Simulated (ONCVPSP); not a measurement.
## Configuration tests for tin (Sn) (ONCV)

```
Element                 : tin (Sn)
Generator               : ONCVPSP 4.0.1
Type                    : optimised norm-conserving Vanderbilt (ONCV)
Functional              : PBEsol
Relativity              : scalar-relativistic
Frozen core             : [Kr] 4d10
Valence charge          : 4
Reference configuration : 5s2 5p2
Partial waves           : 5s: rc 1.65 bohr, ncon 3, nbas 6, qcut 4.4 1/bohr, 3 projectors, debl 2 Ha; 5p: rc 1.95 bohr, ncon 4, nbas 8, qcut 4.5 1/bohr, 1 projector
Local potential         : polynomial inside 1.15 bohr (lpopt 5, dvloc0 1 Ha)
Core correction         : Teter function, fcfact 5.75, rcfact 1.35
```

Energies are relative to the spin-unpolarised reference configuration 5s2 5p2; without spin polarisation the order of configurations can differ from experiment. Not all tests gave a result: 1 of 4 tests not solved or not reliable.

```
valence configuration  charge  ΔE all-electron (eV)  error AE − PS (meV)
              5s2 5p1      +1                 6.898                  -15
              5s2 5p0      +2                20.870                 -130
              5s0 5p4       0                14.247                  -56
```

Levels in the configuration 5s2 5p0:

```json
{"level": "5s", "all-electron (eV)": "-26.161", "pseudo (eV)": "-26.406"}
```

Note: ghosts flagged at negative energy: s at -146.7 eV, p at -44.3 eV; no localised positive-energy state flagged. A true bound ghost makes a file unfit for plane-wave use.

Run time: the ONCVPSP run behind this needed 2.7 s (wall time) on one thread (processor not recorded).
